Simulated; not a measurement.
## Nudged elastic band run: CH$_{4}$BCl$_{3}$O

input.yaml

```yaml
crystal:
  periodic: [false, false, false]
  atoms:
    - { symbol: B, position_ang: [-0.069247, -0.13358, 0.237094] }
    - { symbol: Cl, position_ang: [0.449298, 0.693329, 1.786937] }
    - { symbol: Cl, position_ang: [1.071965, 0.03384, -1.166427] }
    - { symbol: Cl, position_ang: [-1.829666, 0.148418, -0.189908] }
    - { symbol: O, position_ang: [0.041344, -1.701921, 0.676522] }
    - { symbol: C, position_ang: [-0.456348, -2.770944, -0.165876] }
    - { symbol: H, position_ang: [-0.13588, -3.722336, 0.27687] }
    - { symbol: H, position_ang: [-1.548491, -2.702921, -0.257271] }
    - { symbol: H, position_ang: [0.019303, -2.624202, -1.141556] }
    - { symbol: H, position_ang: [-0.244776, -1.769883, 1.604717] }
basis:
  gaussian: { orbitals: def2-SVP }
hamiltonian:
  xc: b3lyp
neb:
  order_check: false
  images: 7
  f_tol: 0.03
  max_iterations: 60
  final_atoms:
    - { symbol: B, position_ang: [-0.11379232, -0.39706688, -0.94609963] }
    - { symbol: Cl, position_ang: [0.53374989, -1.1796437, 3.27289099] }
    - { symbol: Cl, position_ang: [0.60159593, 1.19563548, -0.71586969] }
    - { symbol: Cl, position_ang: [-0.74003627, -0.87171955, -2.53140761] }
    - { symbol: O, position_ang: [-0.16607124, -1.22268757, 0.11217271] }
    - { symbol: C, position_ang: [-0.70601529, -2.54650668, 0.10572107] }
    - { symbol: H, position_ang: [-0.09570438, -3.20687048, -0.52954664] }
    - { symbol: H, position_ang: [-0.68084463, -2.90355626, 1.14381351] }
    - { symbol: H, position_ang: [-1.74151783, -2.5431249, -0.26653107] }
    - { symbol: H, position_ang: [0.40613814, -0.87465944, 2.01595836] }
  initial_path:
    images:
      - { positions_ang: [[-0.069247, -0.13358, 0.237094], [0.449298, 0.693329, 1.786937], [1.071965, 0.03384, -1.166427], [-1.829666, 0.148418, -0.189908], [0.041344, -1.701921, 0.676522], [-0.456348, -2.770944, -0.165876], [-0.13588, -3.722336, 0.27687], [-1.548491, -2.702921, -0.257271], [0.019303, -2.624202, -1.141556], [-0.244776, -1.769883, 1.604717]] }
      - { positions_ang: [[-0.06319993, -0.09823397, 0.1781584], [0.34811703, 0.51793494, 1.89257146], [1.18551051, 0.03966585, -1.12303501], [-1.79517501, 0.10430702, -0.35814556], [0.05365172, -1.68014387, 0.63831876], [-0.48134249, -2.7589486, -0.14553678], [-0.06385079, -3.68545709, 0.16990239], [-1.52006217, -2.78216608, -0.06153565], [-0.20869749, -2.57858963, -1.13221701], [-0.15744938, -1.62856857, 1.60262103]] }
      - { positions_ang: [[-0.05715286, -0.06288795, 0.11922279], [0.24693605, 0.34254089, 1.99820592], [1.29905602, 0.0454917, -1.07964303], [-1.76068401, 0.06019604, -0.52638313], [0.06595944, -1.65836674, 0.60011551], [-0.50633698, -2.7469532, -0.12519757], [0.00817843, -3.64857818, 0.06293478], [-1.49163334, -2.86141115, 0.13419969], [-0.43669799, -2.53297727, -1.12287802], [-0.07012276, -1.48725414, 1.60052505]] }
      - { positions_ang: [[-0.05110578, -0.02754192, 0.06028719], [0.14575508, 0.16714683, 2.10384038], [1.41260152, 0.05131755, -1.03625104], [-1.72619302, 0.01608507, -0.69462069], [0.07826716, -1.6365896, 0.56191227], [-0.53133146, -2.7349578, -0.10485835], [0.08020764, -3.61169927, -0.04403283], [-1.46320451, -2.94065623, 0.32993504], [-0.66469848, -2.4873649, -1.11353904], [0.01720386, -1.34593971, 1.59842908]] }
      - { positions_ang: [[-0.04505871, 0.00780411, 0.00135158], [0.0445741, -0.00824723, 2.20947484], [1.52614703, 0.05714339, -0.99285905], [-1.69170202, -0.02802591, -0.86285826], [0.09057488, -1.61481247, 0.52370903], [-0.55632595, -2.7229624, -0.08451913], [0.15223686, -3.57482036, -0.15100045], [-1.43477568, -3.01990131, 0.52567038], [-0.89269898, -2.44175253, -1.10420005], [0.10453048, -1.20462529, 1.59633311]] }
      - { positions_ang: [[-0.06224211, -0.09341364, -0.23551122], [0.16686805, -0.30109635, 2.47532888], [1.29500925, 0.34176641, -0.92361171], [-1.45378559, -0.23894932, -1.2799956], [0.02641335, -1.51678125, 0.42082495], [-0.59374829, -2.67884847, -0.03695908], [0.09025155, -3.48283289, -0.245637], [-1.24629292, -2.99081505, 0.68020616], [-1.10490369, -2.46709563, -0.8947828], [0.1799324, -1.12213382, 1.70123942]] }
      - { positions_ang: [[-0.07942551, -0.19463139, -0.47237402], [0.289162, -0.59394546, 2.74118291], [1.06387148, 0.62638943, -0.85436437], [-1.21586915, -0.44987273, -1.69713293], [-0.03774818, -1.41875002, 0.31794087], [-0.63117062, -2.63473454, 0.01060097], [0.02826624, -3.39084542, -0.34027354], [-1.05781016, -2.96172879, 0.83474195], [-1.3171084, -2.49243872, -0.68536556], [0.25533431, -1.03964236, 1.80614573]] }
      - { positions_ang: [[-0.09660892, -0.29584913, -0.70923683], [0.41145594, -0.88679458, 3.00703695], [0.8327337, 0.91101246, -0.78511703], [-0.97795271, -0.66079614, -2.11427027], [-0.10190971, -1.3207188, 0.21505679], [-0.66859295, -2.59062061, 0.05816102], [-0.03371907, -3.29885795, -0.43491009], [-0.86932739, -2.93264253, 0.98927773], [-1.52931312, -2.51778181, -0.47594831], [0.33073623, -0.9571509, 1.91105204]] }
      - { positions_ang: [[-0.11379232, -0.39706688, -0.94609963], [0.53374989, -1.1796437, 3.27289099], [0.60159593, 1.19563548, -0.71586969], [-0.74003627, -0.87171955, -2.53140761], [-0.16607124, -1.22268757, 0.11217271], [-0.70601529, -2.54650668, 0.10572107], [-0.09570438, -3.20687048, -0.52954664], [-0.68084463, -2.90355626, 1.14381351], [-1.74151783, -2.5431249, -0.26653107], [0.40613814, -0.87465944, 2.01595836]] }
```

Run as:

```bash
$ dft run input.yaml --threads 4 --pin off --max-ram 5120MiB --backend cpu --events-out ev --progress --plain --runs-dir out
```

Output, in part (warnings, iteration lines, the closing report on the highest movable image, with atoms numbered from 0):

```
NEB end point (image 0): max|allowed force component| = 2.882e-2 eV/Å (the criterion of neb.relax_end_points is 1.000e-2)
NEB end point (image 8): max|allowed force component| = 2.100e-2 eV/Å (the criterion of neb.relax_end_points is 1.000e-2)
NEB iter   1: max|band force component| = 1.667e1 eV/Å  barrier→ = 5.4797 eV  barrier← = 5.8488 eV  Δτ_max = 0.2000 Å  (244 SCF iters)
NEB iter   2: max|band force component| = 6.651e0 eV/Å  barrier→ = 1.5349 eV  barrier← = 1.9040 eV  Δτ_max = 0.1987 Å  (229 SCF iters)
NEB iter   3: max|band force component| = 2.590e0 eV/Å  barrier→ = 1.0864 eV  barrier← = 1.4555 eV  Δτ_max = 0.2000 Å  (224 SCF iters)
NEB iter   4: max|band force component| = 1.812e0 eV/Å  barrier→ = 0.8019 eV  barrier← = 1.1709 eV  Δτ_max = 0.1011 Å  (212 SCF iters)
NEB iter   5: max|band force component| = 1.471e0 eV/Å  barrier→ = 0.6148 eV  barrier← = 0.9838 eV  Δτ_max = 0.0867 Å  (206 SCF iters)
NEB iter   6: max|band force component| = 1.261e0 eV/Å  barrier→ = 0.4363 eV  barrier← = 0.8053 eV  Δτ_max = 0.1018 Å  (209 SCF iters)
NEB iter   7: max|band force component| = 9.151e-1 eV/Å  barrier→ = 0.3775 eV  barrier← = 0.7465 eV  Δτ_max = 0.1000 Å  (207 SCF iters)
NEB iter   8: max|band force component| = 7.294e-1 eV/Å  barrier→ = 0.2788 eV  barrier← = 0.6479 eV  Δτ_max = 0.1027 Å  (209 SCF iters)
NEB iter   9: max|band force component| = 5.471e-1 eV/Å  barrier→ = 0.2492 eV  barrier← = 0.6182 eV  CI = image 3  Δτ_max = 0.1985 Å  (196 SCF iters)
NEB iter  10: max|band force component| = 1.379e0 eV/Å  barrier→ = 0.8208 eV  barrier← = 1.1899 eV  CI = image 3  Δτ_max = 0.1005 Å  (208 SCF iters)
NEB iter  11: max|band force component| = 7.764e-1 eV/Å  barrier→ = 0.8049 eV  barrier← = 1.1739 eV  CI = image 3  Δτ_max = 0.1905 Å  (202 SCF iters)
NEB iter  12: max|band force component| = 7.710e-1 eV/Å  barrier→ = 0.8490 eV  barrier← = 1.2181 eV  CI = image 3  Δτ_max = 0.0907 Å  (208 SCF iters)
NEB iter  13: max|band force component| = 5.462e-1 eV/Å  barrier→ = 0.8182 eV  barrier← = 1.1872 eV  CI = image 3  Δτ_max = 0.0375 Å  (210 SCF iters)
NEB iter  14: max|band force component| = 2.997e-1 eV/Å  barrier→ = 0.8064 eV  barrier← = 1.1754 eV  CI = image 3  Δτ_max = 0.0728 Å  (190 SCF iters)
NEB iter  15: max|band force component| = 1.299e-1 eV/Å  barrier→ = 0.7965 eV  barrier← = 1.1656 eV  CI = image 3  Δτ_max = 0.0682 Å  (196 SCF iters)
NEB iter  16: max|band force component| = 8.912e-2 eV/Å  barrier→ = 0.7918 eV  barrier← = 1.1609 eV  CI = image 3  Δτ_max = 0.0962 Å  (202 SCF iters)
NEB iter  17: max|band force component| = 1.822e-1 eV/Å  barrier→ = 0.7880 eV  barrier← = 1.1570 eV  CI = image 3  Δτ_max = 0.0482 Å  (208 SCF iters)
NEB iter  18: max|band force component| = 7.151e-1 eV/Å  barrier→ = 0.7845 eV  barrier← = 1.1536 eV  CI = image 3  Δτ_max = 0.0241 Å  (211 SCF iters)
NEB iter  19: max|band force component| = 2.967e-1 eV/Å  barrier→ = 0.7832 eV  barrier← = 1.1522 eV  CI = image 3  Δτ_max = 0.0490 Å  (205 SCF iters)
NEB iter  20: max|band force component| = 2.171e-1 eV/Å  barrier→ = 0.7801 eV  barrier← = 1.1492 eV  CI = image 3  Δτ_max = 0.0483 Å  (211 SCF iters)
NEB iter  21: max|band force component| = 7.392e-2 eV/Å  barrier→ = 0.7770 eV  barrier← = 1.1460 eV  CI = image 3  Δτ_max = 0.0965 Å  (206 SCF iters)
NEB iter  22: max|band force component| = 1.087e-1 eV/Å  barrier→ = 0.7719 eV  barrier← = 1.1410 eV  CI = image 3  Δτ_max = 0.0482 Å  (202 SCF iters)
NEB iter  23: max|band force component| = 7.498e-2 eV/Å  barrier→ = 0.7694 eV  barrier← = 1.1385 eV  CI = image 3  Δτ_max = 0.0482 Å  (197 SCF iters)
NEB iter  24: max|band force component| = 6.689e-2 eV/Å  barrier→ = 0.7672 eV  barrier← = 1.1363 eV  CI = image 3  Δτ_max = 0.0483 Å  (208 SCF iters)
NEB iter  25: max|band force component| = 1.404e-1 eV/Å  barrier→ = 0.7654 eV  barrier← = 1.1345 eV  CI = image 3  Δτ_max = 0.0241 Å  (206 SCF iters)
NEB iter  26: max|band force component| = 1.290e-1 eV/Å  barrier→ = 0.7647 eV  barrier← = 1.1337 eV  CI = image 3  Δτ_max = 0.0121 Å  (206 SCF iters)
NEB iter  27: max|band force component| = 6.024e-2 eV/Å  barrier→ = 0.7644 eV  barrier← = 1.1334 eV  CI = image 3  Δτ_max = 0.0241 Å  (192 SCF iters)
NEB iter  28: max|band force component| = 2.795e-2 eV/Å  barrier→ = 0.7638 eV  barrier← = 1.1328 eV  CI = image 3  Δτ_max = 0.0323 Å  (207 SCF iters)
NEB iter  29: max|band force component| = 3.169e-2 eV/Å  barrier→ = 0.7633 eV  barrier← = 1.1323 eV  CI = image 3  Δτ_max = 0.0482 Å  (31 SCF iters)
NEB iter  30: max|band force component| = 3.071e-2 eV/Å  barrier→ = 0.7631 eV  barrier← = 1.1321 eV  CI = image 3  Δτ_max = 0.0482 Å  (192 SCF iters)
NEB iter  31: max|band force component| = 8.025e-2 eV/Å  barrier→ = 0.7630 eV  barrier← = 1.1321 eV  CI = image 3  Δτ_max = 0.0241 Å  (183 SCF iters)
NEB iter  32: max|band force component| = 3.661e-2 eV/Å  barrier→ = 0.7630 eV  barrier← = 1.1320 eV  CI = image 3  Δτ_max = 0.0121 Å  (174 SCF iters)
NEB iter  33: max|band force component| = 6.672e-2 eV/Å  barrier→ = 0.7630 eV  barrier← = 1.1320 eV  CI = image 3  Δτ_max = 0.0061 Å  (161 SCF iters)
NEB iter  34: max|band force component| = 1.066e-1 eV/Å  barrier→ = 0.7630 eV  barrier← = 1.1320 eV  CI = image 3  Δτ_max = 0.0030 Å  (151 SCF iters)
NEB iter  35: max|band force component| = 2.525e-2 eV/Å  barrier→ = 0.7630 eV  barrier← = 1.1320 eV  CI = image 3  Δτ_max = 0.0000 Å  (349 SCF iters)
Total energy: -41382.79270631 eV, -1520.7895816925 hartree
Atom 0 at    -0.003336    -0.284192    -0.092351 Å, force     0.001435    -0.001749     0.001008 eV/Å
Atom 1 at     0.089114     0.003232     2.206942 Å, force     0.000821    -0.000370    -0.001065 eV/Å
Atom 2 at     1.380901     0.581138    -0.773961 Å, force     0.000121     0.000571    -0.000619 eV/Å
Atom 3 at    -1.643421     0.114045    -0.646681 Å, force    -0.000690     0.000155    -0.000085 eV/Å
Atom 4 at     0.255917    -1.692180     0.263274 Å, force    -0.003258     0.000352     0.000989 eV/Å
Atom 5 at    -0.613279    -2.777910    -0.108903 Å, force     0.000409    -0.000650    -0.001524 eV/Å
Atom 6 at    -0.156705    -3.697955     0.277441 Å, force     0.000092     0.000107    -0.000155 eV/Å
Atom 7 at    -1.618327    -2.637695     0.314104 Å, force     0.000164    -0.000005    -0.000249 eV/Å
Atom 8 at    -0.675088    -2.825787    -1.203913 Å, force     0.000414     0.000065    -0.000149 eV/Å
Atom 9 at     0.281726    -1.332895     1.425150 Å, force     0.000492     0.001523     0.001849 eV/Å
Dipole moment:    -0.182196    -0.807187    -0.208240 e Å
```

It converged. The band force fell under the threshold earlier too, but the program's further tests of the path sent the band on. A vibrational analysis at the climbing image gives one clearly imaginary mode, 1009i cm⁻¹: a first-order saddle point. The orbitals stay closed-shell, which can raise the energy where a bond breaks towards radicals; this wasn't checked here.

Final band (atoms are numbered from 1 in the order of the input):

| image | path coordinate (Å) | energy (kJ/mol) | B1–Cl2 (Å) | O5–H10 (Å) | Cl2–H10 (Å) |
| --- | --- | --- | --- | --- | --- |
| 0 | 0.00 | 0.0 | 1.83 | 0.97 | 2.57 |
| 1 | 0.74 | 2.7 | 1.84 | 0.97 | 2.41 |
| 2 | 1.48 | 8.7 | 1.87 | 0.98 | 2.24 |
| 3 | 2.21 | 73.6 | 2.32 | 1.22 | 1.56 |
| 4 | 3.16 | -19.9 | 3.19 | 1.96 | 1.30 |
| 5 | 4.10 | -30.9 | 3.66 | 2.13 | 1.30 |
| 6 | 5.05 | -33.1 | 3.96 | 2.08 | 1.30 |
| 7 | 6.00 | -34.7 | 4.22 | 2.03 | 1.30 |
| 8 | 6.94 | -35.6 | 4.34 | 2.02 | 1.30 |

Time of the run: 13 min on 4 threads of Intel(R) Xeon(R) Platinum 8259CL CPU @ 2.50GHz (Skylake/Cascade Lake) (shared host), peak memory 0.33 GiB.
